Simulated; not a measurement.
C₁₀H₁₁F₉N₂O₆S₃⁻, that is 1-ethyl-3-methylimidazolium tris(triflyl)methide with one electron more. The state is a doublet with charge -1. Geometry r2SCAN-D4/def2-SVP; atoms count from 1.

```tsv
atom	x (Å)	y (Å)	z (Å)
C1	-2.100	2.053	-3.778
C2	-1.106	1.305	-2.888
N3	-0.925	1.905	-1.593
C4	-0.037	2.932	-1.299
C5	-0.324	3.405	-0.058
N6	-1.451	2.747	0.419
C7	-1.710	2.508	1.815
C8	-1.924	1.854	-0.579
H9	-2.254	1.526	-4.734
H10	-1.743	3.074	-3.996
H11	-3.067	2.139	-3.259
H12	-1.435	0.264	-2.728
H13	-0.116	1.243	-3.373
H14	0.754	3.218	-1.991
H15	0.201	4.145	0.544
H16	-1.192	1.600	2.181
H17	-2.795	2.390	1.977
H18	-1.370	3.373	2.406
H19	-2.205	0.845	-0.235
O20	1.659	-2.806	3.499
S21	1.142	-1.636	2.786
O22	-0.005	-0.894	3.313
C23	0.971	-2.053	1.113
S24	0.392	-0.832	0.037
O25	0.499	0.432	0.781
O26	-0.822	-1.195	-0.700
C27	1.728	-0.672	-1.323
F28	2.850	-1.310	-1.007
F29	2.015	0.626	-1.468
F30	1.269	-1.127	-2.483
S31	1.170	-3.649	0.516
O32	2.241	-4.406	1.158
O33	1.059	-3.566	-0.948
C34	-0.393	-4.540	1.028
F35	-1.460	-3.956	0.491
F36	-0.524	-4.540	2.355
F37	-0.335	-5.807	0.603
C38	2.569	-0.369	2.830
F39	3.426	-0.749	3.784
F40	3.228	-0.317	1.673
F41	2.118	0.842	3.132
```

Single mean-field runs in def2-SVP are fitted with def2-universal-jkfit.

Estimate the Mulliken populations of the heavy atoms from the PBE0/def2-SVP orbitals of the program.


```tsv
atom	charge (e)	spin (α − β)
C1	-0.07	0.02
C2	0.06	-0.01
N3	-0.35	0.16
C4	0.05	0.01
C5	0.06	0.00
N6	-0.34	0.16
C7	0.06	-0.01
C8	0.09	0.61
O20	-0.46	0.00
S21	0.71	0.00
O22	-0.45	0.00
C23	-0.49	0.00
S24	0.75	0.00
O25	-0.46	0.00
O26	-0.44	0.00
C27	0.54	0.00
F28	-0.16	0.00
F29	-0.17	0.00
F30	-0.16	0.00
S31	0.74	0.00
O32	-0.44	0.00
O33	-0.48	0.00
C34	0.53	0.00
F35	-0.16	0.00
F36	-0.16	0.00
F37	-0.18	0.00
C38	0.53	0.00
F39	-0.18	0.00
F40	-0.16	0.00
F41	-0.15	0.00
```
Mulliken values depend strongly on the basis.

Where does the spin sit?

Summed by element: C 0.62, N 0.32, H 0.06, O 0.00, S 0.00, F 0.00, of 1 unpaired in all. Largest on single atoms: C8 0.61, N6 0.16, N3 0.16.

And the Mayer bond orders between heavy atoms (over 0.3)?

C1–C2 1.08 (1.53 Å); C2–N3 1.00 (1.44 Å); N3–C4 1.10 (1.39 Å); N3–C8 1.07 (1.42 Å); C4–C5 1.65 (1.36 Å); C5–N6 1.11 (1.39 Å); N6–C7 0.99 (1.44 Å); N6–C8 1.08 (1.42 Å); O20–S21 1.68 (1.46 Å); S21–O22 1.69 (1.46 Å); S21–C23 0.92 (1.73 Å); S21–C38 0.70 (1.91 Å); C23–S24 0.93 (1.73 Å); C23–S31 0.96 (1.72 Å); S24–O25 1.61 (1.47 Å); S24–O26 1.67 (1.47 Å); S24–C27 0.70 (1.91 Å); C27–F28 1.12 (1.33 Å); C27–F29 1.10 (1.34 Å); C27–F30 1.11 (1.33 Å); S31–O32 1.71 (1.46 Å); S31–O33 1.64 (1.47 Å); S31–C34 0.73 (1.87 Å); C34–F35 1.12 (1.33 Å); C34–F36 1.11 (1.33 Å); C34–F37 1.11 (1.34 Å); C38–F39 1.11 (1.34 Å); C38–F40 1.11 (1.33 Å); C38–F41 1.13 (1.33 Å).
